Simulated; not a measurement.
Values are calculated unless marked as measured or tabulated.
Rh I, configuration [Kr] 4d8 5s1.

Code: a radial shooting solver on a logarithmic mesh with Libxc functionals. Model: Dirac Kohn-Sham, PBEsol, spin-unpolarised, spherical densities, finite nucleus; open shells fill j = l - 1/2 first; Fermi nuclear charge, rms radius 4.4945 fm.

Energy parts (eV):
part                       energy
total                 -130140.169
kinetic                135660.827
electron-nucleus      -315136.152
Hartree                 53046.072
exchange-correlation    -3710.916

Orbitals (lengths in bohr, moments of r in powers of bohr; <r^-3> diverges for s and p1/2):
1s1/2: occ. 2; eigenvalue (eV) -23011.89; <1/r> 47.03
2s1/2: occ. 2; eigenvalue (eV) -3335.559; <1/r> 10.78
2p1/2: occ. 2; eigenvalue (eV) -3088.890; <1/r> 10.77
2p3/2: occ. 4; eigenvalue (eV) -2944.404; <r^-3> 3019; <1/r> 10.17
3s1/2: occ. 2; eigenvalue (eV) -595.7655; <1/r> 3.741
3p1/2: occ. 2; eigenvalue (eV) -499.2122; <1/r> 3.645
3p3/2: occ. 4; eigenvalue (eV) -474.3518; <r^-3> 527.4; <1/r> 3.501
3d3/2: occ. 4; eigenvalue (eV) -303.2267; <r^-3> 79.60; <1/r> 3.329
3d5/2: occ. 6; eigenvalue (eV) -298.3219; <r^-3> 75.33; <1/r> 3.292
4s1/2: occ. 2; eigenvalue (eV) -82.3280; <1/r> 1.409
4p1/2: occ. 2; eigenvalue (eV) -52.9980; <1/r> 1.285
4p3/2: occ. 4; eigenvalue (eV) -49.0835; <r^-3> 82.97; <1/r> 1.240
4d3/2: occ. 4; eigenvalue (eV) -6.1594; <r^-3> 6.585; <1/r> 0.8720
4d5/2: occ. 4; eigenvalue (eV) -5.7676; <r^-3> 6.118; <1/r> 0.8578
5s1/2: occ. 1; eigenvalue (eV) -4.3196; <1/r> 0.3920

The highest occupied level is 5s1/2 at -4.320 eV. Summed over all electrons, <r^2> = 51.34 bohr^2, which gives a Langevin (diamagnetic) susceptibility term of -40.7 x 10^-6 cm^3/mol. The electron density at the nucleus is 1.208e+05 e/bohr^3. For comparison, the ionisation energy in NIST's Atomic Spectra Database is 7.459 eV (measured). In exact Kohn-Sham theory the highest level is minus the ionisation energy, but local and semilocal functionals leave it too shallow, through self-interaction and a potential that decays too fast; potentials with the right tail come closer. The density falls to 0.001 e/bohr^3 at r = 4.41 bohr.

Beside tabulated values, note that spin-unpolarised runs miss the spin-polarisation part of the exchange energy of open shells.

Timing: the run behind this took 0.13 s of wall time on one thread (processor not recorded).
